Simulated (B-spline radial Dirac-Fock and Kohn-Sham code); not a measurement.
Level of theory: Dirac-Fock (average of configuration) total-energy differences with a finite nucleus, the Breit interaction including its frequency dependence, and self-energy and vacuum-polarisation corrections; a radial B-spline solver. No correlation.

**Question.** Identify the element and charge state from the binding energies below (tabulated ground configuration; the least bound level is included).

| level | binding energy (eV) |
| --- | --- |
| 1s | 96751.1 |
| 2s | 22299.7 |
| 2p1/2 | 21686.5 |
| 2p3/2 | 19331.8 |
| 3s | 8994.0 |
| 3p | 8374.2 |

**Answer.** Bi⁶⁹⁺: Z = 83 with 14 electrons, [Ne] 3s2 3p2. The hydrogen-like estimate √(E/Ry) = 84.3 for the K level lies 1.3 above Z (screening lowers it, relativity raises it); the outermost level, at 8374.2 eV, fixes the charge.

**Question.** An atom or ion in its tabulated ground configuration has these computed binding energies (the last is its least bound level). Which is it?

```
level  binding energy (eV)
   2s              21049.3
2p1/2              20281.5
2p3/2              17067.7
   3s               6181.2
   4s               2366.4
4d5/2               1715.1
   4f               1398.3
```

**Answer.** Ac³⁴⁺: Z = 89 with 55 electrons, [Kr] 4d10 4f9.

**Question.** Identify the element and charge state from the binding energies below (tabulated ground configuration; the least bound level is included).

| level | binding energy (eV) |
| --- | --- |
| K | 85578.9 |
| L1 | 17302.2 |
| L3 | 14736.8 |
| M1 | 5906.5 |
| M5 | 4642.1 |
| N1 | 2802.2 |
| N2,3 | 2587.9 |

**Answer.** Hg⁴⁷⁺: Z = 80 with 33 electrons, [Ar] 3d10 4s2 4p3. The hydrogen-like estimate √(E/Ry) = 79.3 for the K level lies 0.7 below Z (screening lowers it, relativity raises it); the outermost level, at 2587.9 eV, fixes the charge.
